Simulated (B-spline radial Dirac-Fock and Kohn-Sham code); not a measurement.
# Rf: input and output of one calculation

ΔSCF core binding energies without Breit or QED terms, calculated with a radial finite-basis atomic code. Keys: rel is the Hamiltonian (dirac, or spin-free x2c and nr, where L3 and M5 stand for the whole 2p and 3d shells), method is hf or an exchange,correlation pair (spin-unpolarised, also for the hole states), nuc the nuclear model, radius_factor scales its radius, rmax is the box in bohr, h the logarithmic mesh step, order the B-spline order, points the quadrature points per cell, c_factor scales the speed of light, and damp, ndamp, maxit and tol steer the iteration. The run stops when the commutator error falls below 10·tol·max(1, Z/10), or the numerical noise floor, and the energy has settled to about 1e-8 Ha; the virial ratio is −V/T.

Input (task.json):

```json
{"items": [{"Z": 104, "q": 0, "cfg": [[1, 0, 2], [2, 0, 2], [2, 1, 6], [3, 0, 2], [3, 1, 6], [3, 2, 10], [4, 0, 2], [4, 1, 6], [4, 2, 10], [4, 3, 14], [5, 0, 2], [5, 1, 6], [5, 2, 10], [5, 3, 14], [6, 0, 2], [6, 1, 6], [6, 2, 2], [7, 0, 2]], "A": 267, "rrms": 5.9532, "do": "settings", "holes": ["K", "L3", "M5"],
  "settings": [{"rel": "dirac", "method": "lda,vwn", "nuc": "fermi", "radius_factor": 0.8, "rmax": 45.0, "h": 0.3, "order": 8, "points": 10, "c_factor": 1.0, "maxit": 60, "damp": 0.0, "ndamp": 3, "tol": 1e-08}]}]}
```

Command: `python xray2_run.py task.json out`

Ground-state iterations:

```
iter   energy (Ha)        error
   1   -38706.07531744  5.18e+00
   2   -38705.27378611  5.45e-01
   3   -38699.18099384  8.29e-01
   4   -38560.45610193  1.77e+00
   5   -38625.63772602  2.69e+00
   6   -38693.11822587  9.73e-01
   7   -38710.21038332  1.73e-01
   8   -38709.80985364  9.45e-02
   9   -38710.66752671  4.10e-02
  10   -38710.73799332  1.09e-02
  11   -38710.74389036  8.08e-04
  12   -38710.74390351  1.93e-04
  13   -38710.74390660  1.07e-05
  14   -38710.74390660  1.69e-06
  15   -38710.74390660  1.91e-07
```

The ground state converged in 15 iterations, with total energy -38710.74391 Ha, virial ratio 1.75229 and highest orbital energy -2.03 eV. ΔSCF binding energies: K (1s) 158130.4 eV, L3 (2p3/2) 22893.5 eV, M5 (3d5/2) 4993.0 eV.
